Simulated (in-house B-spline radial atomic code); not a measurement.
**Removing one electron from Fm LXIX (Fm68+)**

Closed shell [Ar] 3d10 4s2 (4p1/2)2. Computed with a B-spline radial code for spherical atoms: Koopmans values of Dirac-Hartree-Fock plus a diagonal self-energy, in second order or with its direct term screened (direct RPA, with the hole-particle interaction, or full time-dependent Hartree-Fock), linearised in energy; no-pair Dirac-Coulomb Hamiltonian, finite nucleus. Shifts add to the Koopmans value (the ΔSCF shift is orbital relaxation alone); the final value takes TDHF screening with Breit and QED.

The shells are closed in jj coupling only; the real ground state mixes other jj configurations.

Command:
```bash
python run_mb.py task.json out
```
Settings (nuclear radius in fm, box in bohr, cutoff in hartree; a minus after a letter marks j = l - 1/2):
```
basis_form          2
Z                   100
core_configuration  [Ar] 3d10 4s2 4p-2
rms_radius          5.88517
mass_number         257
speed_of_light      137.036
box_radius          2.054
lmax                7
intervals           55
virtual_cutoff      40000.0
```

Time taken, with all properties: 19 s on 1 thread of Intel(R) Xeon(R) Platinum 8488C (shared host).

Energies in eV:

```
subshell  Koopmans  ΔSCF shift  second order  direct RPA  hole-particle   TDHF  Breit + QED    final
   4p1/2   5429.82      -0.581             ?           ?              ?      ?            ?        ?
   4s1/2   5603.74      -0.530         1.147       1.227          1.100  1.117      -11.874  5592.98
```

What does the self-energy do to 4p1/2?

It shifts the removal energy by 1.655 eV in second order, 1.591 with direct RPA, 1.611 with the hole-particle term and 1.639 with TDHF screening (quasi-particle weight 0.998); Breit and QED add -11.564 eV. The final value is 5419.89 eV, against 5420 ± 50 eV (NIST, tabulated theory).
